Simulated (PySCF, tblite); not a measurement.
Species: C5H9F2O2 (doublet state).
Structure used (GFN2-xTB), in Å, numbered top down from 1:
```xyz
18
C5H9F2O2 angstrom
C      0.632   -1.312   -1.618
C      0.275   -0.570   -0.340
C     -1.240   -0.432   -0.149
C     -1.547    0.620    0.941
O     -0.796    0.540    2.038
O      0.875    0.746   -0.418
C      1.407    1.196    0.727
F      1.663    2.505    0.608
F      2.597    0.601    1.019
H      1.709   -1.436   -1.690
H      0.290   -0.743   -2.479
H      0.160   -2.290   -1.622
H      0.701   -1.090    0.526
H     -1.705   -0.115   -1.082
H     -1.641   -1.404    0.139
H     -1.511    1.641    0.501
H     -2.605    0.516    1.261
H      0.727    1.031    1.626
```

Jobs on this species (18 atoms, 73 electrons) with PySCF (density fitting) and tblite. Hardware of each: an AMD EPYC with one thread, on a shared host. Times come from a shared host and carry two figures at best.

| level and settings | work | basis functions | SCF cycles | wall time |
| --- | --- | --- | --- | --- |
| UKS B3LYP, pcH-1 on C F H O, non-relativistic, mean-field spin-orbit, GIAO | unrestricted SCF, g, hyperfine, density and orbital grids written | 315 | ? | ? |
| GFN2-xTB | L-BFGS relaxation | – | – | – |
| GFN2-xTB | Hessian by finite differences | – | – | – |

Question: Fill in the missing figures.

Answer: 
- UKS B3LYP, pcH-1 on C F H O, non-relativistic, mean-field spin-orbit, GIAO; unrestricted SCF, g, hyperfine, density and orbital grids written: 2.8 min, 13 SCF cycles
